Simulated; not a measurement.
Results of a calculation; reference values are marked as such.
Ac II, configuration [Rn] 7s1 7p1 (not the ground configuration). Code: a radial shooting solver on a logarithmic mesh with Libxc functionals. Model: non-relativistic Kohn-Sham, PBEsol, spin-unpolarised, spherical densities, point nucleus; relativity is left out, which matters for an element this heavy.

Unscreened Slater integrals over Kohn-Sham orbitals (hartree).

| integral | value |
|---|---|
| F0(7p,7p) | 0.17848 |
| F2(7p,7p) | 0.099945 |
| F0(7p,7s) | 0.19144 |
| G1(7p,7s) | 0.12594 |
| F0(7p,6p) | 0.22147 |
| F2(7p,6p) | 0.057537 |
| G0(7p,6p) | 0.0098593 |
| G2(7p,6p) | 0.013898 |
| F0(7p,6s) | 0.22393 |
| G1(7p,6s) | 0.015780 |
| F0(7s,7s) | 0.20961 |
| F0(7s,6p) | 0.25590 |
| G1(7s,6p) | 0.019443 |
| F0(7s,6s) | 0.25934 |
| G0(7s,6s) | 0.011574 |
| F0(6p,6p) | 0.45019 |
| F2(6p,6p) | 0.24754 |
| F0(6p,6s) | 0.47412 |
| G1(6p,6s) | 0.32538 |
| F0(6s,6s) | 0.50373 |

Derived for the open shells (J is the average intra-shell exchange parameter used in DFT+U). 7p: J = F2/5 = 0.01999 hartree.

The run behind this took 0.1 s of wall time on one thread (processor not recorded).
